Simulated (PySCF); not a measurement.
H$_{2}$BN, charge +1, doublet, geometry from GFN2-xTB (a state made from the parent by changing its charge; the spin is typed, not shown lowest); PySCF with PBE0/6-31+G*, C-PCM(dichloromethane).

The PySCF input:
```python
from pyscf import gto, scf, dft, solvent

mol = gto.Mole()
mol.atom = '''
    B     0.695793   -0.043835    0.134767
    N    -0.547756    0.004244   -0.025597
    H     1.844051    0.059988   -0.111380
    H    -1.488725    0.129480   -0.383278
'''
mol.basis = '6-31+g*'
mol.charge = 1
mol.spin = 1
mol.verbose = 4
mol.build()

mf = dft.UKS(mol)
mf.xc = 'pbe0'
mf = mf.PCM()
mf.with_solvent.method = 'C-PCM'
mf.with_solvent.eps = 8.93
mf.kernel()
mf.analyze()
```

Task: What does PySCF print? Leave out banner, timings and long lists.

Result: 
```
PySCF version 2.14.0

[INPUT] verbose = 4
[INPUT] num. atoms = 4
[INPUT] num. electrons = 13
[INPUT] charge = 1
[INPUT] spin (= nelec alpha-beta = 2S) = 1
[INPUT] symmetry False subgroup None
[INPUT] Mole.unit = angstrom
[INPUT] Symbol           X                Y                Z      unit          X                Y                Z       unit  Magmom
[...]
nuclear repulsion = 23.5371198902979
number of shells = 20
number of NR pGTOs = 70
number of NR cGTOs = 40
basis = 6-31+g*
ecp = {}

******** <class 'pyscf.solvent._attach_solvent.PCMUKS'> ********
method = PCMUKS
initial guess = minao
damping factor = 0
level_shift factor = 0
DIIS = <class 'pyscf.scf.diis.CDIIS'>
diis_start_cycle = 1
diis_space = 8
diis_damp = 0
SCF conv_tol = 1e-09
SCF conv_tol_grad = None
SCF max_cycles = 50
direct_scf = True
direct_scf_tol = 1e-13
number electrons alpha = 7  beta = 6
XC library pyscf.dft.libxc version 7.1.2
    S. Lehtola, C. Steigemann, M. J. T. Oliveira, and M. A. L. Marques,  SoftwareX 7, 1–5 (2018)
XC functionals = pbe0
    C. Adamo and V. Barone,  J. Chem. Phys. 110, 6158 (1999)
    M. Ernzerhof and G. E. Scuseria,  J. Chem. Phys. 110, 5029 (1999)
radial grids:
    Treutler-Ahlrichs [JCP 102, 346 (1995); DOI:10.1063/1.469408] (M4) radial grids

becke partition: Becke, JCP 88, 2547 (1988); DOI:10.1063/1.454033
pruning grids: <function nwchem_prune>
grids dens level: 3
symmetrized grids: False
atomic radii adjust function: <function treutler_atomic_radii_adjust>
small_rho_cutoff = 0
******** <class 'pyscf.solvent.pcm.PCM'> (In testing) ********

WARN: PCM is an experimental feature. It is still in testing.
Features and APIs may be changed in the future.

lebedev_order = 29 (302 grids per sphere)
eps = 8.93
frozen = False
Set gradient conv threshold to 3.16228e-05
tot grids = 47568
PCM E_diel = -0.000116936860076018
Solvent Energy = -0.000116936860076018
init E= -80.7082278925399

PCM E_diel = -0.100604964283231
Solvent Energy = -0.100604964283231
cycle= 1 E= -80.3637870013036  delta_E= 0.344  |g|= 0.132  |ddm|= 1.26
PCM E_diel = -0.0994635495441187
Solvent Energy = -0.0994635495441187
cycle= 2 E= -80.375381406504  delta_E= -0.0116  |g|= 0.0796  |ddm|= 0.199
PCM E_diel = -0.100133577693406
Solvent Energy = -0.100133577693406
cycle= 3 E= -80.3777301445793  delta_E= -0.00235  |g|= 0.0389  |ddm|= 0.0735
PCM E_diel = -0.0996514770186623
Solvent Energy = -0.0996514770186623
cycle= 4 E= -80.3784920257051  delta_E= -0.000762  |g|= 0.00937  |ddm|= 0.0338
PCM E_diel = -0.0997726226083407
Solvent Energy = -0.0997726226083407
cycle= 5 E= -80.3785591596219  delta_E= -6.71e-05  |g|= 0.00227  |ddm|= 0.0103
PCM E_diel = -0.0997553748713225
Solvent Energy = -0.0997553748713225
cycle= 6 E= -80.3785688163516  delta_E= -9.66e-06  |g|= 0.000797  |ddm|= 0.0044
PCM E_diel = -0.0997556514555036
Solvent Energy = -0.0997556514555036
cycle= 7 E= -80.3785706236239  delta_E= -1.81e-06  |g|= 0.00021  |ddm|= 0.00238
PCM E_diel = -0.0997560871554467
Solvent Energy = -0.0997560871554467
cycle= 8 E= -80.3785707705752  delta_E= -1.47e-07  |g|= 5.29e-05  |ddm|= 0.000724
PCM E_diel = -0.0997560289533163
Solvent Energy = -0.0997560289533163
cycle= 9 E= -80.3785707776213  delta_E= -7.05e-09  |g|= 1.33e-05  |ddm|= 0.000165
PCM E_diel = -0.0997560242979696
Solvent Energy = -0.0997560242979696
cycle= 10 E= -80.3785707778921  delta_E= -2.71e-10  |g|= 2.68e-06  |ddm|= 3.17e-05
PCM E_diel = -0.0997560262640662
Solvent Energy = -0.0997560262640662
Extra cycle  E= -80.3785707779021  delta_E= -1e-11  |g|= 1.03e-06  |ddm|= 4.63e-06
converged SCF energy = -80.3785707779021  <S^2> = 0.75424912  2S+1 = 2.0042446
**** SCF Summaries ****
Total Energy =                         -80.378570777902098
Nuclear Repulsion Energy =              23.537119890297923
One-electron Energy =                 -149.837575772303808
Two-electron Energy =                   46.021641130367847
Two-electron Coulomb Energy =           57.302064073903253
DFT Exchange-Correlation Energy =      -11.280422943535406
**** MO energy ****
                             alpha | beta                alpha | beta
[...]
To work with the spin densities directly, `use mulliken_meta_spin()` only printing them here.

 ** Mulliken spin pop alpha/beta on meta-lowdin orthogonal AOs **
 ** Mulliken Spin Density (per AO)  **
spin_pop of  0 B 1s       -0.00000
spin_pop of  0 B 2s        0.00984
spin_pop of  0 B 3s       -0.00019
spin_pop of  0 B 4s       -0.00000
spin_pop of  0 B 2px      -0.00540
spin_pop of  0 B 2py      -0.00631
spin_pop of  0 B 2pz       0.14621
spin_pop of  0 B 3px      -0.00012
spin_pop of  0 B 3py       0.00050
spin_pop of  0 B 3pz       0.00408
spin_pop of  0 B 4px      -0.00001
spin_pop of  0 B 4py       0.00002
spin_pop of  0 B 4pz       0.00009
spin_pop of  0 B 3dxy      0.00011
spin_pop of  0 B 3dyz      0.00002
spin_pop of  0 B 3dz^2    -0.00020
spin_pop of  0 B 3dxz      0.00148
spin_pop of  0 B 3dx2-y2    0.00010
spin_pop of  1 N 1s       -0.00001
spin_pop of  1 N 2s        0.03205
spin_pop of  1 N 3s       -0.00015
spin_pop of  1 N 4s       -0.00005
spin_pop of  1 N 2px       0.08364
spin_pop of  1 N 2py       0.11965
spin_pop of  1 N 2pz       0.64453
spin_pop of  1 N 3px      -0.00016
spin_pop of  1 N 3py      -0.00008
spin_pop of  1 N 3pz      -0.00002
spin_pop of  1 N 4px      -0.00000
spin_pop of  1 N 4py       0.00020
spin_pop of  1 N 4pz       0.00087
spin_pop of  1 N 3dxy     -0.00004
spin_pop of  1 N 3dyz      0.00010
spin_pop of  1 N 3dz^2    -0.00078
spin_pop of  1 N 3dxz     -0.00010
spin_pop of  1 N 3dx2-y2    0.00011
spin_pop of  2 H 1s       -0.00422
spin_pop of  2 H 2s       -0.00003
spin_pop of  3 H 1s       -0.02519
spin_pop of  3 H 2s       -0.00054
 ** Mulliken Spin Density (per atom)  **
spin density of  0 B =      0.15023
spin density of  1 N =      0.87976
spin density of  2 H =     -0.00425
spin density of  3 H =     -0.02573
 ** Mulliken pop alpha/beta on meta-lowdin orthogonal AOs **
 ** Mulliken pop       alpha | beta **
[...]
In total             7.00000 | 6.00000
 ** Mulliken atomic charges   ( Nelec_alpha | Nelec_beta ) **
charge of  0B =      0.46632  (     2.34195      2.19173 )
charge of  1N =      0.01166  (     3.93405      3.05429 )
charge of  2H =      0.15117  (     0.42229      0.42654 )
charge of  3H =      0.37085  (     0.30171      0.32744 )

WARN: System has nonzero charge 1; the dipole moment is origin-dependent.
Location of origin: [0. 0. 0.]

Dipole moment(X, Y, Z, Debye): -0.07792, -0.00094,  0.00024
```
